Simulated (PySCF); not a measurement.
Input for PySCF:
```python
from pyscf import gto, scf, dft

mol = gto.M(
    atom='''
Si   -0.82497558   -0.28489466   -0.24621683
F    -1.19005114   -1.16246299    0.97762032
F    -1.67490373    1.09749206    0.09891366
B     1.09292995    0.12834817   -0.23282354
O     1.88519647    0.06721982    0.87995525
O     1.74795002    0.42318708   -1.33953909
H    -1.54540815   -0.92086736   -1.41231980
H     1.43685981   -0.18848341    1.72576025
H     2.69356538    0.61144402   -1.29979374
''',
    basis='sto-3g',
    verbose=3,
)

mf = dft.RKS(mol)
mf.xc = 'tpss'
mf.kernel()
g = mf.nuc_grad_method()
grad = g.kernel()
```

**Question.** Give the number of basis functions at the level TPSS/STO-3G, gradient (PySCF).

**Answer.** 37

**Question.** Give the dipole moment at the level TPSS/STO-3G, gradient.

**Answer.** 2.27 D

**Question.** Give the nuclear repulsion energy at the level TPSS/STO-3G, gradient.

**Answer.** 299.9213 Eh

**Question.** Estimate the total energy that TPSS/STO-3G, gradient returns for this input.

**Answer.** -657.8003 Eh

**Question.** Predict the HOMO-LUMO gap from TPSS/STO-3G, gradient.

**Answer.** 5.35 eV
